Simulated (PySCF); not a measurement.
CH8OSi3

CH8OSi3 is a silylene (divalent Si1, bonded to 1 C + 1 O), neutral, singlet. The structure, one conformer, was relaxed in the gas phase by PBE0-D3(BJ)/def2-SVP. No frequency run checks that it is a minimum.

The strong deshielding of the divalent centre rests on a low-lying excitation, and density functionals tend to overstate it.

SMILES: [SiH3]C[Si]O[SiH3]

```
atom   x (Å)   y (Å)   z (Å)
 Si1  -1.039   1.638  -0.641
  O2   0.007   1.666   0.660
 Si3   0.862   0.945   1.895
  C4  -1.320  -0.242  -0.833
 Si5   0.179  -1.180  -1.484
  H6   0.297  -0.402   2.215
  H7   0.770   1.813   3.103
  H8   2.289   0.802   1.487
  H9  -1.585  -0.688   0.145
 H10  -2.161  -0.409  -1.527
 H11   1.272  -1.173  -0.463
 H12  -0.155  -2.601  -1.810
 H13   0.705  -0.527  -2.724
```

Shieldings: GIAO PBE0/pcSseg-1. Shifts are against computed references at the same level: C TMS (σ 184.4 ppm), H TMS (σ 31.27 ppm), Si TMS (σ 352.0 ppm). Core levels by delta-SCF with SCAN, pcX-2 on the ionised atom and pcseg-1 elsewhere, spin-free X2C (2p3/2 is the spin-free 2p value less a third of a first-order spin-orbit splitting); from the vacuum level, for chosen atoms.

(1) Give the shieldings and core levels atom by atom.

(2) Which of Si1, Si3, Si5 holds its core electrons tightest, and by how much against the loosest?

(3) By CAM-B3LYP/def2-SVPD (TDDFT singlets, Tamm-Dancoff triplets, ionisation by delta-SCF), where does absorption start, and what does vertical ionisation take?

## Answers

(1) 
```
      atoms   bonded to  σ (ppm)  δ (ppm)  core level (eV)
        Si1   1 C + 1 O    -23.1    375.0     2p3/2 107.32
         O2        2 Si    120.5        -        1s 537.78
        Si3   1 O + 3 H    397.5    -45.5     2p3/2 107.49
         C4  2 Si + 2 H    152.9     31.5        1s 289.65
        Si5   1 C + 3 H    441.3    -89.3     2p3/2 106.71
   H6 H7 H8        1 Si    26.03     5.24                -
         H9         1 C    30.28     0.99                -
        H10         1 C    29.85     1.42                -
H11 H12 H13        1 Si    27.35     3.92                -
```

Values are those of this one static structure, with the three H of a rotating XH3 group averaged; atoms that internal rotation interchanges would show their mean in an NMR spectrum.

(2) Si3 (bonded to 1 O + 3 H), by 0.78 eV over Si5 (bonded to 1 C + 3 H).

(3) The lowest singlet lies at 3.30 eV (f 0.023), the strongest of the first 6 at 6.81 eV (f 0.199), the lowest triplet at 1.95 eV; vertical ionisation takes 8.40 eV.

The 3 runs behind this took 2.5 min in all, one thread each of Arm Neoverse V1 on a shared host, launched as `OMP_NUM_THREADS=1 python cluster_run.py task.json out`.
